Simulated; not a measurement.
System: KCl, net charge 0, singlet state. SMILES: [Cl-].[K+]
Structure (B3LYP-D3(BJ)/def2-TZVP minimum search):
```
K
Cl 1 2.7015
```
Charge 0, spin multiplicity 1.

Quantity: vertical electron affinity to the doublet, in eV. Conventions: six Cartesian d functions in 6-31G* and its kin unless marked 5d; LANL2DZ with its own core potentials from Na on; 6-311+G** with 5d, 6d on Na to Ar; non-relativistic; spin-orbit terms left out; each state is the SCF solution reached for its charge and spin; open shells spin-unrestricted. Ab initio and DFT rows: single points at B3LYP-D3(BJ) geometries.

```csv
level,program,vertical electron affinity to the doublet (eV)
B3LYP/STO-3G,unnamed code,-2.98
B3LYP/3-21G,unnamed code,0.74
B3LYP/6-31G*,unnamed code,0.59
B3LYP/6-31G* with LANL2DZ past Ar,unnamed code,0.65
B3LYP/6-311+G**,unnamed code,0.68
B3LYP/def2-TZVPD,unnamed code,0.63
```

No value to compare with is used here. The 5 habitual levels span -2.98 (B3LYP/STO-3G) to 0.74 eV (B3LYP/3-21G); B3LYP/def2-TZVPD gives 0.63.

The sets are all those run for this method; runs whose electronic state is in doubt are left out.
